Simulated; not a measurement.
Program: an electronic-structure code.

Input file:

```yaml
crystal:
  periodic: [false, false, false]
  atoms:
    - { symbol: B, position_ang: [-0.510339, -1.520928, -0.781487] }
    - { symbol: C, position_ang: [-0.161547, -1.881933, 0.636621] }
    - { symbol: "N", position_ang: [0.246975, -0.722064, 1.234269] }
    - { symbol: Si, position_ang: [0.25466, 0.204491, -0.396031] }
    - { symbol: C, position_ang: [2.117874, 0.539491, -0.65741] }
    - { symbol: O, position_ang: [-0.432312, 1.661479, -0.342975] }
    - { symbol: Al, position_ang: [-2.021252, 2.172448, 0.26474] }
    - { symbol: H, position_ang: [-1.548418, -1.549356, -0.946069] }
    - { symbol: H, position_ang: [0.256384, -2.042202, -1.551224] }
    - { symbol: H, position_ang: [-0.367989, -2.666587, 1.408829] }
    - { symbol: H, position_ang: [0.520687, -0.900165, 2.248562] }
    - { symbol: H, position_ang: [2.482118, -0.023555, -1.642191] }
    - { symbol: H, position_ang: [2.544008, -0.015017, 0.260157] }
    - { symbol: H, position_ang: [2.468713, 1.624112, -0.519387] }
    - { symbol: H, position_ang: [-2.75767, 2.86667, -0.6508] }
    - { symbol: H, position_ang: [-1.990729, 2.087893, 1.775478] }
magnetization:
  spin_polarized: true
basis:
  gaussian: { orbitals: STO-3G }
hamiltonian:
  xc: pbe0
  dispersion: d4
md:
  timestep: 2.0
  n_steps: 25
  ensemble: nvt_langevin
  initial_velocities: maxwell_boltzmann
  seed: 476142
```

Launched with:

```bash
$ dft run input.yaml --threads 1 --pin off --max-ram 2048MiB --backend cpu --events-out ev --progress --plain --runs-dir out
```

Q: Does this input run?

A: The input was rejected before any iteration.

```
Error: invalid value for `md.temperature`: is required — the nvt_* ensembles, npt_langevin and the maxwell_boltzmann velocity draw need a target temperature in K
```

Cost: the PBE0-D4/STO-3G dynamics run behind this (16 atoms in its input) lasted 0.03 s of wall time on one thread of Arm Neoverse V2. The host was shared, so the time is rough. The program was a development build.
